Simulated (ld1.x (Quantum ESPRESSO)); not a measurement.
# Pseudopotential generation for Mn: RRKJ, PBE, scalar-relativistic.

- Element: Mn (Z = 25)
- Generator: ld1.x (Quantum ESPRESSO) 7.5
- Type: norm-conserving RRKJ (Kleinman–Bylander form)
- Functional: PBE
- Relativity: scalar-relativistic
- Frozen core: [Ne]
- Valence charge: 15
- Reference configuration: 3s2 3p6 3d5 4s2 4p0
- Partial waves: 3p (bound): rc 1.25 bohr; 3d (bound): rc 1.30 bohr; 3s (bound): rc 1.10 bohr
- Local potential: the s channel
- Core correction: Bessel-smoothed model core inside 0.60 bohr
- rho0: 0.001

Occupied shells without a wave of their own: 4s. They enter only through the test configuration that unscreens the potential, and ld1.x also counts them in the model core charge.

Task: Does the generator finish with these settings?

Result: Yes, a potential is produced.

Task: Estimate the cutoffs (Ry, on a coarse ladder) from which the occupation-weighted sum of valence levels, in a spherical-Bessel basis at the reference potential, stays within 10 and 1 mRy of its value at 400 Ry.

Result: 120 Ry and 160 Ry.

Task: What does a ghost test show?

Result: No extra level below or beside the all-electron valence levels (p, d, s, f tested).

Task: Tests: 3s2 3p6 3d5 4s1 4p0; 3s2 3p6 3d5 4s0 4p0; 3s2 3p6 3d4 4s0 4p0; 3s2 3p6 3d4 4s2 4p1; 3s2 3p6 3d5 4s1.5 4p0; 3s2 3p6 3d5 4s0 4p1; 3s2 3p6 3d5 4s1 4p1. Which has the largest error in its energy relative to the reference configuration, and how large is it?

Result: 3s2 3p6 3d4 4s0 4p0, with -2150 meV (all-electron minus pseudo) on +56.53 eV.

ld1.x takes every shell without a wave as core, so the model core holds the 4s electrons as well and exchange and correlation see them twice. This cancels in the reference configuration, but the file is broken for other ones, and its errors say nothing about a proper core correction.

Run time: the calculation behind this took 1.5 s of wall time on one thread (processor not recorded).
